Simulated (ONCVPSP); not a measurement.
**At (Z = 85): variants of one ONCV potential**

Base potential:

At, optimised norm-conserving Vanderbilt (ONCV), made with ONCVPSP 4.0.1 (PW91, scalar-relativistic). Core [Xe] 4f14 5d10, reference 6s2 6p5. Waves: 6s: rc 1.85 bohr, ncon 3, nbas 7, qcut 3.3 1/bohr, 1 projector; 6p: rc 1.90 bohr, ncon 3, nbas 6, qcut 3.6 1/bohr, 2 projectors, debl 0.9 Ha; d scattering state at 0.19 Ha: rc 2.00 bohr, ncon 3, nbas 6, qcut 4 1/bohr, 2 projectors, debl 0.8 Ha. Local part: polynomial inside 1.80 bohr (lpopt 5, dvloc0 0 Ha). Core correction: Teter function, fcfact 2, rcfact 1.65.

All-electron outer shells of the reference configuration (PW91, scalar-relativistic, ld1.x):

```
shell  level (eV)  outermost node (bohr)  outermost maximum (bohr)
   5p     -116.88                   0.46                      0.81
   5d      -39.66                   0.49                      0.97
   6s      -19.45                   0.93                      1.70
   6p       -6.72                   1.07                      2.16
```

Cutoffs, loose and tight: the cutoffs (Ha) at which the residual kinetic energy of the hardest occupied pseudo-wave falls to 1 and 0.1 mHa per electron. They do not see the model core or the augmentation charge, which bear on the density cutoff. Test errors are all-electron minus pseudo excitation energies from the reference, over the configurations 6s2 6p4; 6s2 6p3; 6s2 6p2; 6s2 6p1. A dash means not determined; rows that change the core or the reference have their own tests. The largest error is taken over the tests solved by every variant that gives reliable tests at all: 6s2 6p2; 6s2 6p3; 6s2 6p4.

1 further variants are left out, since the program set their typed debl aside.

A true bound ghost makes a file unfit for plane-wave use even where its test errors are small: the radial tests pick states by their node count and pass the ghost by.

```tsv
change	outcome	cutoff, loose	cutoff, tight	bound ghosts	GHOST(+) flags above zero	largest test error (meV)
base	generated	32 Ha	53 Ha	s, d	p	-430
p: debl 0.25	failed: wellstate: ERROR lschfb convergence error, n= 7 l= 1	–	–	–	–	–
p: debl 0.4	generated	32 Ha	53 Ha	s, d	p	-430
p: debl 0.55	generated	32 Ha	53 Ha	s, d	p	-430
p: debl 1.05	generated	32 Ha	53 Ha	s, d	p	-433
p: debl 1.55	generated	32 Ha	53 Ha	s, d	p	-430
p: debl 2.4	generated	32 Ha	53 Ha	s, d	p	-430
p: debl 3.6	generated	32 Ha	53 Ha	s, d	p	-427
p: debl 4.7	generated	32 Ha	53 Ha	s, d	p	-427
```

Reading the sweep of the debl of the p channel (base included, trends over the rows without a ghost): Bound ghosts are found at 0.4, 0.55, 0.9, 1.05, 1.55, 2.4, 3.6, 4.7 Ha. Every judged row has one, so this setting neither creates nor removes them. The generation fails at 0.25 Ha.

Run times: 9 timed runs behind this (1 unconverged or failed) lasted 0.34 to 6.2 s of wall time each (median 5.4 s), on one thread (processor not recorded).
